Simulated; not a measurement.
The numbers below are computed, except where a source is named.
Ionisation of Db+, [Rn] 5f14 6d2 7s2, to Db2+, [Rn] 5f14 6d2 7s1, under several functionals. Dirac Kohn-Sham, spin-unpolarised, spherical densities, finite nucleus; open shells are shared between the two j in proportion to 2j + 1; a radial shooting solver on a logarithmic mesh with Libxc functionals.

functional,E(Db+) (hartree),Exc (hartree),IE (eV),-e(HOMO) (eV),<r> HOMO (bohr),IE error (eV)
RPBE,-39719.9747,-617.9536,16.824,10.045,2.366,+2.824
exchange-only PBE,-39712.2045,-610.1057,16.167,9.215,2.406,+2.167
SOGGA,-39709.0063,-606.8893,16.881,10.086,2.357,+2.881
OLYP,-39730.7735,-629.0506,16.592,9.921,2.352,+2.592
HCTH/407,-39737.3192,-635.8095,16.953,10.277,2.346,+2.953
PW91,-39721.7828,-619.7793,17.026,10.207,2.361,+3.026
PBE,-39718.9419,-616.9106,16.952,10.131,2.363,+2.952
"LDA (Slater exchange, Perdew-Wang correlation)",-39699.8939,-597.6991,17.264,10.417,2.351,+3.264

NIST Atomic Spectra Database: 14 eV (theoretical). Closest: exchange-only PBE. The Delta-SCF values span 1.10 eV, the total energies 37.43 hartree. The highest occupied level is 6d5/2. Spin polarisation and multiplet splitting are left out, so open shells lie too high by an amount that depends on their filling. Sharing an open shell by 2j + 1 raises it above the true ground level by a part of the spin-orbit splitting, which enters the differences from NIST.

Beside tabulated values, note that spin-unpolarised runs miss the spin-polarisation part of the exchange energy of open shells.

Timing: 16 timed runs behind this needed 0.23 to 0.25 s of wall time each (median 0.24 s), on one thread (processor not recorded).
